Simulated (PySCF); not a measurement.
Compound: Ga(SMe2)Cl3, C2H6Cl3GaS.
Structure used (PBE0-D3(BJ)/def2-SVP), in Å, numbered top down from 1:
```xyz
13
C2H6Cl3GaS angstrom
Ga     0.4883    0.6640   -1.7567
S      0.4161    0.6340    0.6644
C      0.9682   -1.0602    0.9521
C     -1.3707    0.4983    0.8824
H      0.4211   -1.7465    0.2909
H      0.8288   -1.3143    2.0108
H      2.0369   -1.0787    0.6987
H     -1.7662   -0.2904    0.2270
H     -1.5967    0.3004    1.9381
H     -1.7879    1.4692    0.5827
Cl     2.6061    0.5114   -2.1273
Cl    -0.5661    2.5020   -2.1547
Cl    -0.6470   -1.1413   -2.1862
```

Method used: PySCF, TDDFT CAM-B3LYP/def2-SVPD, vertical, gas phase, core orbitals frozen in the response. The CAM-B3LYP/def2-SVPD calculation is non-relativistic and has no spin–orbit coupling, an omission that weighs most on gallium.

Frontier orbitals with the atoms that hold most of them (Löwdin shares over 4%, at most four atoms; ? is withheld):

| orbital | ε (eV) | atoms |
| --- | --- | --- |
| LUMO+2 | 0.71 | S2 42%, H9 10%, H6 9%, C4 7% |
| LUMO+1 | 0.55 | S2 48%, C3 11%, C4 10%, H6 4% |
| LUMO | -0.14 | ? |
| HOMO | -9.89 | S2 38%, Cl12 17%, Cl11 17%, Ga1 7% |
| HOMO-1 | -10.07 | ? |
| HOMO-2 | -10.31 | Cl13 39%, Cl11 26%, Cl12 25%, Ga1 6% |
| HOMO-3 | -10.35 | Cl11 40%, Cl12 40%, Cl13 12%, Ga1 6% |

**Question.** Give the leading atoms of the HOMO-1.

**Answer.** Cl13 (bonded to Ga) 36%; Cl11 (bonded to Ga) 31%; Cl12 (bonded to Ga) 31%.

**Question.** Give the leading atoms of the LUMO.

**Answer.** Ga1 (bonded to 3 Cl and S) 31%; Cl13 (bonded to Ga) 15%; Cl11 (bonded to Ga) 14%; Cl12 (bonded to Ga) 14%. By element: chlorine 44%, gallium 31%.

**Question.** The HOMO–LUMO gap is 9.76 eV. Where does the response calculation put the lowest singlet, and from which orbitals?

**Answer.** S1 is at 6.66 eV (f = 0.0002), 3.10 eV below the gap, made of HOMO-1→LUMO (85%). Its leading pair isn't HOMO and LUMO; the energies of that pair differ by 9.93 eV. Without the coupling terms of the response equations the lowest excitation would equal the gap.

**Question.** One configuration dominates each of S1 and S2. Which, and how do the shares of the two leading atoms of either orbital change from the occupied to the empty one?

**Answer.** 
- S1 (6.66 eV, f 0.0002), HOMO-1→LUMO (85%): Cl13 36% → 15%, Cl11 31% → 14%, Ga1 at most 2% → 31%
- S2 (6.80 eV, f 0.140), HOMO→LUMO (76%): S2 38% → at most 15%, Cl12 17% → 14%, Ga1 7% → 31%, Cl13 at most 7% → 15%

Löwdin shares depend on the basis, the more so with diffuse functions.

The run took 4.2 min wall, 3.2 min CPU (grids of density and orbitals included) on one thread of an Intel Xeon at 2.50 GHz, no GPU, on a shared host, and the process peaked at 1.3 GiB of memory.
